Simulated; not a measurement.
Isolated molecules relaxed with PBE0-D4/def2-TZVP; ΔE leaves out vibrations. CBS: MP2 limit from def2 TZ/QZ plus the TZ coupled-cluster correction, frozen cores. Functionals use def2-TZVPP. B3LYP here is the variant with VWN-RPA as its local correlation; programs differ in this. One conformer a species, not always the lowest.

Consider the ligand exchange at the Si–C bond: `BOC(=C)[SiH3]` + `N=C([SiH3])S` → `N=C([SiH3])S[SiH3]` + `BOC=C`.

`BOC(=C)[SiH3]`:

Cartesian coordinates in Å:
```
B -0.197 1.588 -1.331
O -0.654 0.326 -1.214
C -0.325 -0.510 -0.166
C -0.851 -1.730 -0.174
Si 0.822 0.050 1.221
H -0.558 2.205 -2.287
H 0.539 2.046 -0.500
H -1.512 -2.050 -0.973
H -0.629 -2.428 0.621
H 0.266 1.212 1.960
H 2.170 0.405 0.709
H 0.929 -1.115 2.135
```

`N=C([SiH3])S`:

Z-matrix (Å, degrees):
```
Si
C 1 1.894
H 1 1.479 2 109.4
H 1 1.487 2 108.5 3 -121.4
H 1 1.486 2 108.3 3 121.3
S 2 1.778 1 118.2 3 169.3
N 2 1.266 1 118.6 3 -12.8
H 6 1.343 2 97.5 1 -6.8
H 7 1.023 2 113.7 1 -178.7
```

`N=C([SiH3])S[SiH3]`:

```xyz
12

N     0.259    1.776    1.808
C     0.181    0.833    0.968
Si   -1.554    0.286    0.443
S     1.657   -0.008    0.391
Si    1.107   -1.126   -1.354
H     1.222    2.008    2.068
H    -1.814   -1.071    0.987
H    -1.613    0.216   -1.041
H    -2.531    1.269    0.958
H     2.356   -1.856   -1.681
H     0.717   -0.244   -2.481
H     0.012   -2.084   -1.066
```

`BOC=C`:

Z-matrix (Å, degrees):
```
B
O 1 1.350
H 1 1.193 2 116.7
H 1 1.201 2 119.8 3 -180.0
C 2 1.366 1 122.1 3 -180.0
C 5 1.321 2 121.5 1 -179.9
H 5 1.087 2 114.8 1 0.1
H 6 1.081 5 119.7 2 -180.0
H 6 1.083 5 121.3 2 0.0
```

Q: Is it downhill or uphill in electronic energy at CCSD(T)/CBS, and by how much? (Best estimate.)

A: The calculation gave: Downhill: ΔE = -57.8 kJ/mol.

Q: What do these levels give: PBE0-D4, B3LYP-D4, B2PLYP, r2SCAN, SCS-MP2/def2-TZVPP, CCSD(T)/def2-TZVPP? (Estimate.)

A: the program gave: PBE0-D4 -60.1, B3LYP-D4 -58.2, B2PLYP -57.6, r2SCAN -58.7, SCS-MP2/def2-TZVPP -57.2, CCSD(T)/def2-TZVPP -55.5 kJ/mol.

Largest T1 diagnostic among the species: 0.014.

Wall-clock times of runs on species here (9 to 12 atoms): PBE0-D4/def2-TZVPP single point (4 runs), 0.9 to 4.7 s each; B3LYP-D4/def2-TZVPP single point (4 runs), 1.1 to 7.5 s each; PBE0-D4/def2-TZVP relaxation (4 runs), 6 to 76 s each; PBE0-D4/def2-TZVP vibrational analysis (2 runs), 33 s to 2.1 min each; CCSD(T)/def2-TZVPP single point (4 runs), 11 s to 4.1 min each. They ran on 2 to 4 threads of AMD EPYC 7B13 or Arm Neoverse V1 (where recorded). Some hosts were shared, so the times are rough. The program was a development build.
